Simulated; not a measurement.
The numbers below are computed, except where a source is named.
Problem. The mean radii <r> (bohr) of the occupied orbitals of an atom or ion are listed with their occupations. Code: a radial shooting solver on a logarithmic mesh with Libxc functionals. Model: Dirac Kohn-Sham, relativistic LDA (MacDonald-Vosko exchange, VWN5 correlation), spin-unpolarised, spherical densities, finite nucleus; Fermi nuclear charge, rms radius of each element as measured or else 0.836 A^(1/3) + 0.57 fm.

| orbital | occ. | <r> |
|---|---|---|
| 1s1/2 | 2 | 0.01441 |
| 2s1/2 | 2 | 0.05972 |
| 2p1/2 | 2 | 0.04854 |
| 2p3/2 | 4 | 0.05830 |
| 3s1/2 | 2 | 0.1549 |
| 3p1/2 | 2 | 0.1456 |
| 3p3/2 | 4 | 0.1631 |
| 3d3/2 | 4 | 0.1408 |
| 3d5/2 | 6 | 0.1460 |
| 4s1/2 | 2 | 0.3312 |
| 4p1/2 | 2 | 0.3287 |
| 4p3/2 | 4 | 0.3605 |
| 4d3/2 | 4 | 0.3538 |
| 4d5/2 | 6 | 0.3629 |
| 4f5/2 | 6 | 0.3423 |
| 4f7/2 | 4 | 0.3464 |

Name the element and its charge. Open shells, if any, fill j = l - 1/2 first.

Solution. Z = 89, actinium, charge +33: Ac33+ in [Kr] 4d10 4f10. The 1s radius gives Z: for a bare nucleus <r> = (2 gamma + 1)/(2Z) with gamma = sqrt(1 - (Z/c)^2), 0.01416 bohr for Z = 89, and screening makes it slightly larger (0.01441 here). The occupations add up to 56, and the charge is Z minus that.

Run time: the calculation behind this took 0.1 s of wall time on one thread (processor not recorded).
